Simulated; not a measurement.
Program: an electronic-structure code. Geometries: PBE0-D4/def2-TZVP. ΔE: electronic, gas phase. CCSD(T)/CBS is the MP2 limit (def2-TZVPP, def2-QZVPP) plus CCSD(T) − MP2 in def2-TZVPP, frozen cores. DFT in def2-TZVPP. One conformer a species, not always the lowest.

Consider the ligand exchange at a B–S bond: `FBSCF` + `OCF` → `FBOCF` + `FCS`.

`FBSCF`:

```xyz
8

F     0.161   -1.025   -1.570
B     0.745    0.147   -1.381
S     0.493    1.090    0.121
C    -0.585   -0.001    1.077
F     0.142   -0.879    1.836
H     1.447    0.604   -2.231
H    -1.174    0.631    1.743
H    -1.229   -0.567    0.405
```

`OCF`:

```xyz
6

O    -0.078    1.077    0.059
C    -0.026   -0.262   -0.225
F    -0.838   -0.982    0.629
H     0.370    1.243    0.893
H     0.980   -0.682   -0.119
H    -0.407   -0.395   -1.238
```

`FBOCF`:

Cartesian coordinates in Å:
```
F -1.654 1.194 -1.523
B -0.712 0.410 -1.038
O -0.353 0.599 0.251
C 0.585 -0.227 0.850
F -0.057 -1.251 1.483
H -0.198 -0.414 -1.736
H 1.265 -0.665 0.112
H 1.122 0.354 1.601
```

`FCS`:

Cartesian coordinates in Å:
```
F 1.353 -0.594 0.392
C 0.093 -0.048 0.463
S -0.901 -0.391 -0.984
H 0.198 1.027 0.614
H -0.432 -0.497 1.308
H -0.311 0.503 -1.793
```

```json
{"species": "`FBSCF`", "RPA@PBE/def2-TZVPP energy (Eh)": "-662.32703"}
{"species": "`OCF`", "RPA@PBE/def2-TZVPP energy (Eh)": "-214.99720"}
{"species": "`FBOCF`", "RPA@PBE/def2-TZVPP energy (Eh)": "-339.76987"}
{"species": "`FCS`", "RPA@PBE/def2-TZVPP energy (Eh)": "-537.57819"}
```

(1) Work out ΔE.

Largest T1 diagnostic among the species: 0.013.

Answers

(1) ΔE = (-339.76987) + (-537.57819) − (-662.32703) − (-214.99720) = -0.02383 Eh = -0.65 eV. CCSD(T)/CBS gives -0.63 eV.

Leaving LDA and LC-ωPBE aside and taking each functional with its dispersion term where it has one, the values, not all of them listed here, spread over 0.21 eV, from BHLYP-D4 to revPBE-D4. LDA lies −0.06 eV from PBE without D4. In def2-TZVPP, CCSD(T) changes the Hartree–Fock value by +0.16 eV (the triples alone add +0.03 eV) and MP2 changes it by +0.18 eV.

Wall-clock times of runs on species here (6 to 8 atoms): revPBE-D4/def2-TZVPP single point (4 runs), 0.7 to 3.4 s each; BHLYP-D4/def2-TZVPP single point (4 runs), 0.95 to 4.6 s each; PBE0-D4/def2-TZVPP single point (4 runs), 0.9 to 4.8 s each; MP2/def2-QZVPP single point (4 runs), 4.3 to 30 s each; PBE0-D4/def2-TZVP relaxation (4 runs), 6.5 to 43 s each; PBE0-D4/def2-TZVP vibrational analysis (4 runs), 24 s to 2.9 min each. They ran on 2 threads of Arm Neoverse N1 or Arm Neoverse V1 (where recorded). Some hosts were shared with other jobs. The program was a development build.
